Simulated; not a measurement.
Starting geometry of a relaxation: Al(Me)F2, multiplicity 1.

```xyz
7

Al     0.8276     0.6342     0.0288
C     -0.7162    -0.5963    -0.0350
H     -0.5201    -1.4366    -0.6789
H     -1.6568    -0.0543    -0.4380
H     -0.9862    -0.9490     0.9881
F      0.7460     2.1942    -0.4828
F      2.3057     0.2079     0.6179
```
Charge 0, spin multiplicity 1.

**Question.** Where does a relaxation with PBE0/def2-TZVP, unrestricted take it?

**Answer.** After 7 energy evaluations the energy has fallen by 10.24 kJ/mol and the intended bonds are there, in a shape that is trigonal planar. The end point (Cs): minimum.

Final geometry:
```xyz
7

Al     0.7963     0.6366     0.0306
C     -0.7156    -0.5553    -0.0318
H     -0.4959    -1.4233    -0.6596
H     -1.6046    -0.0614    -0.4274
H     -0.9476    -0.9370     0.9663
F      0.7142     2.1928    -0.4935
F      2.2531     0.1478     0.6155
```

No other multiplicity that converged ends lower. At the end point <S²> = 0.00. Bonds are judged by distance (1.2 times the sum of covalent radii, 1.32 for bridging hydrogen, 1.5 where pieces are held stiffly; atoms across a flat four-ring of two O, N, S or halogen bridges, and doubly bridged s-block atoms, are not joined).
